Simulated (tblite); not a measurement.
A geometry optimisation, step by step.

Species: C4H10Ge2OSi.
Numbering: `[CH:1]#[C:2][GeH2:3][Si@@H:4]([GeH3:5])[CH2:6][CH:7]=[O:8]` (hydrogens: H9 on C1; H10, H11 on Ge3; H12 on Si4; H13, H14, H15 on Ge5; H16, H17 on C6; H18 on C7)

Computed with GFN2-xTB (tblite), gas phase: L-BFGS steps from a force-field or distance-geometry start until the largest atomic force falls under 0.01 eV/Å. 5 of its 188 geometries are shown.

Step 0: E = -630.4797 eV, largest atomic force 4.234 eV/Å
```
atom  x, y, z in Å  |  force x, y, z in eV/Å
C1      3.386    1.708    1.270   -2.513  -0.107  -1.722
C2      2.366    1.655    0.573    2.852   0.226   1.688
Ge3     0.797    1.532   -0.464   -0.269   0.432  -0.162
Si4    -0.707    0.062    0.466   -0.113   0.914   0.930
Ge5    -2.728    0.308   -0.571   -0.985   0.298   0.077
C6     -0.127   -1.696    0.507    0.229  -0.291   0.594
C7      0.635   -2.118   -0.699    0.658  -3.967   1.324
O8      1.041   -3.290   -0.683   -0.371   2.272  -0.866
H9      4.256    1.771    1.867   -0.160  -0.037  -0.088
H10     1.134    1.130   -1.895    0.149   0.354   0.150
H11     0.135    2.937   -0.453    0.447  -0.438  -0.206
H12    -0.877    0.462    1.886   -0.007  -0.060  -0.152
H13    -3.595    1.274    0.320    0.307  -0.521  -0.683
H14    -3.530   -1.018   -0.630    0.178   0.630  -0.218
H15    -2.596    0.979   -1.955   -0.340  -0.339   0.431
H16     0.579   -1.841    1.389   -0.977  -0.157  -0.916
H17    -1.017   -2.369    0.600    0.910   0.235   0.180
H18     0.838   -1.480   -1.542    0.007   0.558  -0.360
```

Step 47: E = -631.1719 eV, largest atomic force 0.217 eV/Å
```
atom  x, y, z in Å  |  force x, y, z in eV/Å
C1      3.535    1.645    1.230    0.029  -0.017   0.061
C2      2.494    1.546    0.636   -0.107   0.013  -0.086
Ge3     0.878    1.505   -0.371   -0.047   0.009  -0.016
Si4    -0.828    0.145    0.544    0.110   0.117   0.014
Ge5    -2.889    0.191   -0.589   -0.003   0.003   0.074
C6     -0.102   -1.633    0.576   -0.088   0.062   0.014
C7      0.570   -2.012   -0.698    0.010  -0.177  -0.011
O8      0.513   -3.087   -1.229   -0.108   0.188   0.015
H9      4.440    1.725    1.764   -0.006  -0.027  -0.002
H10     1.332    1.105   -1.756   -0.006   0.103  -0.011
H11     0.518    2.962   -0.508   -0.004   0.021  -0.012
H12    -1.087    0.589    1.929    0.074  -0.118  -0.035
H13    -3.961    1.014    0.058    0.058   0.046   0.082
H14    -3.521   -1.160   -0.646   -0.019  -0.082  -0.100
H15    -2.899    0.710   -1.989    0.047  -0.052  -0.087
H16     0.676   -1.675    1.341   -0.022   0.100   0.023
H17    -0.862   -2.372    0.837    0.058  -0.077  -0.010
H18     1.185   -1.192   -1.139    0.026  -0.111   0.086
```

Step 94: E = -631.4679 eV, largest atomic force 0.148 eV/Å
```
atom  x, y, z in Å  |  force x, y, z in eV/Å
C1      3.456    1.410    1.183   -0.028   0.044  -0.040
C2      2.461    1.503    0.512   -0.019  -0.011   0.066
Ge3     0.801    1.607   -0.409    0.017   0.067  -0.007
Si4    -0.821    0.261    0.625   -0.032  -0.010   0.078
Ge5    -2.702   -0.159   -0.709    0.038  -0.051   0.006
C6      0.054   -1.458    0.788   -0.055   0.018   0.012
C7      0.335   -1.717   -0.624    0.037  -0.143  -0.004
O8     -0.512   -1.825   -1.480   -0.068   0.042  -0.001
H9      4.343    1.364    1.749    0.038  -0.038   0.003
H10     1.140    1.253   -1.833   -0.007   0.011  -0.012
H11     0.485    3.079   -0.447    0.020   0.058  -0.025
H12    -1.080    0.693    2.009    0.001   0.003  -0.025
H13    -3.892    0.622   -0.198    0.024   0.010  -0.041
H14    -3.174   -1.571   -0.742   -0.049  -0.009   0.050
H15    -2.576    0.280   -2.132    0.022  -0.006   0.021
H16     0.949   -1.449    1.405   -0.029   0.012  -0.020
H17    -0.678   -2.152    1.194    0.003  -0.011  -0.041
H18     1.404   -1.733   -0.904    0.087   0.013  -0.022
```

Step 140: E = -631.5063 eV, largest atomic force 0.054 eV/Å
```
atom  x, y, z in Å  |  force x, y, z in eV/Å
C1      3.486    1.412    1.168   -0.010   0.006  -0.006
C2      2.450    1.557    0.572    0.020  -0.009   0.017
Ge3     0.777    1.728   -0.318    0.027   0.006  -0.012
Si4    -0.810    0.260    0.608   -0.032  -0.011   0.019
Ge5    -2.665   -0.207   -0.747    0.008   0.005   0.012
C6      0.076   -1.458    0.751    0.000   0.010   0.012
C7      0.299   -1.784   -0.658    0.012   0.032   0.028
O8     -0.595   -1.910   -1.464   -0.020  -0.046  -0.020
H9      4.399    1.303    1.682   -0.016  -0.006  -0.014
H10     1.109    1.488   -1.771   -0.005   0.008   0.018
H11     0.463    3.201   -0.248   -0.007   0.008   0.001
H12    -1.129    0.641    1.994    0.017   0.002  -0.005
H13    -3.738    0.830   -0.484   -0.006  -0.012  -0.023
H14    -3.337   -1.500   -0.420    0.016   0.000   0.000
H15    -2.486   -0.158   -2.224    0.005   0.019  -0.001
H16     0.989   -1.443    1.338    0.001   0.011  -0.012
H17    -0.651   -2.133    1.196   -0.001  -0.010   0.004
H18     1.355   -1.820   -0.987   -0.008  -0.014  -0.017
```

Step 187: E = -631.5137 eV, largest atomic force 0.006 eV/Å
```
atom  x, y, z in Å  |  force x, y, z in eV/Å
C1      3.488    1.376    1.145   -0.002   0.002   0.001
C2      2.440    1.572    0.586    0.004  -0.001  -0.001
Ge3     0.752    1.812   -0.257   -0.004   0.001  -0.003
Si4    -0.811    0.264    0.587    0.000  -0.003  -0.004
Ge5    -2.642   -0.217   -0.794    0.003   0.001  -0.001
C6      0.132   -1.422    0.742    0.000   0.001  -0.002
C7      0.233   -1.890   -0.642    0.003   0.004  -0.003
O8     -0.725   -2.099   -1.350    0.001  -0.002   0.001
H9      4.411    1.222    1.629    0.002  -0.005  -0.002
H10     1.064    1.708   -1.730   -0.003   0.000   0.004
H11     0.430    3.271   -0.051    0.000  -0.001   0.002
H12    -1.158    0.625    1.972    0.002   0.002   0.000
H13    -3.678    0.876   -0.644   -0.001   0.000   0.001
H14    -3.382   -1.459   -0.431   -0.001  -0.003   0.000
H15    -2.393   -0.243   -2.264    0.000   0.000  -0.002
H16     1.097   -1.337    1.232    0.001   0.001   0.006
H17    -0.525   -2.073    1.313   -0.003  -0.001   0.002
H18     1.256   -1.980   -1.055   -0.002   0.001   0.002
```

Problem. Summarise the path.

Solution. The energy falls by 99.77 kJ/mol from step 0 to step 187; nine tenths of that is first reached at step 85. It rises by more than 0.2 meV at steps 1, 42, 53 and 82. The largest force goes from 4.234 to 0.006 eV/Å. Among the bonds Si4–C6 changes most, from 1.851 to 1.938 Å; the atoms move by 0.824 Å rms after alignment.

Problem. Follow the three bonds and two angles with the largest change from start to end.

Solution. 
| step | E above end (kJ/mol) | largest force (eV/Å) | Si4–C6 (Å) | Ge5–H13 (Å) | Ge5–H14 (Å) | Si4–C6–C7 (°) | Si4–Ge3–H11 (°) |
| --- | --- | --- | --- | --- | --- | --- | --- |
| 0 | 99.77 | 4.234 | 1.851 | 1.575 | 1.551 | 114.3 | 107.3 |
| 8 | 48.68 | 0.410 | 1.907 | 1.486 | 1.484 | 119.7 | 108.7 |
| 16 | 42.76 | 0.129 | 1.916 | 1.495 | 1.495 | 116.4 | 112.2 |
| 24 | 41.99 | 0.087 | 1.911 | 1.495 | 1.498 | 115.4 | 112.7 |
| 33 | 41.07 | 0.088 | 1.910 | 1.496 | 1.498 | 115.2 | 112.1 |
| 41 | 37.98 | 0.850 | 1.908 | 1.488 | 1.497 | 114.2 | 114.3 |
| 49 | 30.96 | 0.380 | 1.928 | 1.505 | 1.500 | 112.5 | 115.2 |
| 57 | 24.34 | 0.314 | 1.923 | 1.503 | 1.491 | 111.4 | 117.1 |
| 65 | 19.56 | 0.382 | 1.930 | 1.506 | 1.494 | 109.4 | 115.2 |
| 73 | 16.79 | 0.177 | 1.931 | 1.504 | 1.491 | 105.8 | 113.9 |
| 81 | 13.43 | 0.230 | 1.933 | 1.519 | 1.493 | 101.3 | 109.5 |
| 89 | 6.43 | 0.153 | 1.931 | 1.511 | 1.489 | 99.2 | 111.3 |
| 98 | 3.72 | 0.161 | 1.938 | 1.514 | 1.489 | 100.6 | 117.6 |
| 106 | 2.98 | 0.248 | 1.939 | 1.510 | 1.489 | 100.7 | 118.7 |
| 114 | 2.00 | 0.085 | 1.937 | 1.517 | 1.494 | 102.1 | 117.4 |
| 122 | 1.53 | 0.065 | 1.938 | 1.514 | 1.491 | 101.9 | 117.2 |
| 130 | 1.05 | 0.050 | 1.937 | 1.513 | 1.495 | 101.4 | 117.6 |
| 138 | 0.76 | 0.065 | 1.938 | 1.512 | 1.494 | 101.2 | 117.0 |
| 146 | 0.51 | 0.041 | 1.938 | 1.513 | 1.494 | 101.8 | 116.5 |
| 154 | 0.32 | 0.042 | 1.938 | 1.513 | 1.493 | 102.1 | 116.4 |
| 163 | 0.18 | 0.038 | 1.939 | 1.513 | 1.492 | 102.6 | 116.6 |
| 171 | 0.05 | 0.032 | 1.939 | 1.514 | 1.491 | 103.0 | 116.3 |
| 179 | 0.02 | 0.012 | 1.938 | 1.514 | 1.491 | 103.3 | 116.3 |
| 187 | 0.00 | 0.006 | 1.938 | 1.514 | 1.491 | 103.6 | 116.4 |

What follows is the cost of the whole relaxation. On one thread, Arm Neoverse N1 (aarch64) (shared host), this took 3.3 s of wall time.
